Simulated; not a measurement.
Values are calculated unless marked as measured or tabulated.
Fm23+, 77 electrons, occupied as [Kr] 4d10 4f14 5s2 5p5 5d9 6p1 (not the ground configuration).

Level of theory: scalar-relativistic Kohn-Sham, exchange-only B88, spin-unpolarised, spherical densities, finite nucleus; Fermi nuclear charge, rms radius 5.89 fm (estimated from 0.836 A^(1/3) + 0.57 fm) (a radial shooting solver on a logarithmic mesh with Libxc functionals).

Energy parts (hartree):
| part | energy |
|---|---|
| total | -34492.4120 |
| kinetic | 42190.0531 |
| electron-nucleus | -87169.5007 |
| Hartree | 11010.6250 |
| exchange | -523.5893 |

Orbitals (lengths in bohr, moments of r in powers of bohr):
| orbital | occ. | eigenvalue (hartree) | <r^4> | <r> |
|---|---|---|---|---|
| 1s | 2 | -5260.521 | 1.239e-07 | 0.01200 |
| 2s | 2 | -1033.585 | 0.00001623 | 0.05032 |
| 2p | 6 | -835.0685 | 0.00001624 | 0.04811 |
| 3s | 2 | -283.3258 | 0.0005699 | 0.1301 |
| 3p | 6 | -229.2342 | 0.0007290 | 0.1363 |
| 3d | 10 | -188.1989 | 0.0005699 | 0.1246 |
| 4s | 2 | -90.54027 | 0.01093 | 0.2787 |
| 4p | 6 | -72.86083 | 0.01581 | 0.3036 |
| 4d | 10 | -57.19037 | 0.01919 | 0.3130 |
| 4f | 14 | -41.42070 | 0.01880 | 0.3012 |
| 5s | 2 | -35.68897 | 0.1575 | 0.5515 |
| 5p | 5 | -29.67891 | 0.2427 | 0.6129 |
| 5d | 9 | -23.85839 | 0.3656 | 0.6738 |
| 6p | 1 | -16.01291 | 2.291 | 1.088 |

The highest occupied level is 6p at -435.73 eV. The electron density at the nucleus is 1.368e+07 e/bohr^3 (large components only).

Run time: the calculation behind this needed 0.16 s (wall time) on one thread (processor not recorded).
